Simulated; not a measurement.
Reactions of `BC(=C)C[SiH3]`.

Program: an electronic-structure code. Geometries: PBE0-D4/def2-TZVP. ΔE: electronic, gas phase. CCSD(T)/CBS adds triple-zeta CCSD(T) − MP2 to the extrapolated MP2 energy (def2 sets, frozen cores). This one scheme is used for every species. Functionals use def2-TZVPP. B3LYP here is the variant with VWN-RPA as its local correlation; programs differ in this. Elements past krypton have def2 core potentials. For Br, Cd, Ge outer-core shells are correlated without core-valence functions, which leaves a few kJ/mol of doubt a bond. Scalar relativity is left out up to krypton. One conformer a species, not always the lowest.

| reaction | B3LYP-D4 (kJ/mol) |
| --- | --- |
| `BC(=C)C[SiH3]` + `O[SiH2]F` → `BO[SiH2]F` + `C=CC[SiH3]` | -112 |
| `BC(=C)C[SiH3]` + `[OH][Cd][Br]` → `[SiH3][O][Cd][Br]` + `BC(=C)C` | -109 |
| `BC(=C)C[SiH3]` + `OCO` → `OC(O)[SiH3]` + `BC(=C)C` | 25 |
| `BC(=C)C[SiH3]` + `[NH2][GeH3]` → `BC(=C)[NH][GeH3]` + `C[SiH3]` | -10 |
| `BC(=C)C[SiH3]` + propane → `BC(C)C` + `C=CC[SiH3]` | 32 |
| `BC(=C)C[SiH3]` + `N=CO` → `BOC=N` + `C=CC[SiH3]` | -89 |
| `BC(=C)C[SiH3]` + `N[SiH](N)Cl` → `N[SiH](Cl)N[SiH3]` + `BC(=C)C` | -58 |
| `BC(=C)C[SiH3]` + `[OH][Cd][Cl]` → `[SiH3][O][Cd][Cl]` + `BC(=C)C` | -109 |
| `BC(=C)C[SiH3]` + `CBN` → `CB(N)C[SiH3]` + `BC=C` | -44 |
| `BC(=C)C[SiH3]` + `C[NH][AlH][F]` → `C[N]([SiH3])[AlH][F]` + `BC(=C)C` | -52 |

(1) Give the CCSD(T)/CBS values in the same order. (An estimate is asked.)

Largest T1 diagnostic: 0.015, for `[OH][Cd][Cl]`.

## Answers

(1) The calculation gave: -110, -109, 27, -2, 30, -89, -57, -108, -46, -53 kJ/mol.

Wall-clock times of runs on species here (4 to 15 atoms): PBE0-D4/def2-TZVPP single point (25 runs), 0.7 to 6 s each on 2 to 4 threads, plus one NVIDIA H100 GPU for one of the runs; PBE0-D4/def2-TZVP vibrational analysis (21 runs), 18 s to 5.3 min each on 2 to 4 threads. They ran on various AMD EPYC, Arm Neoverse and Intel Xeon processors (where recorded). Some hosts and some GPUs were shared with other jobs. The program was a development build.
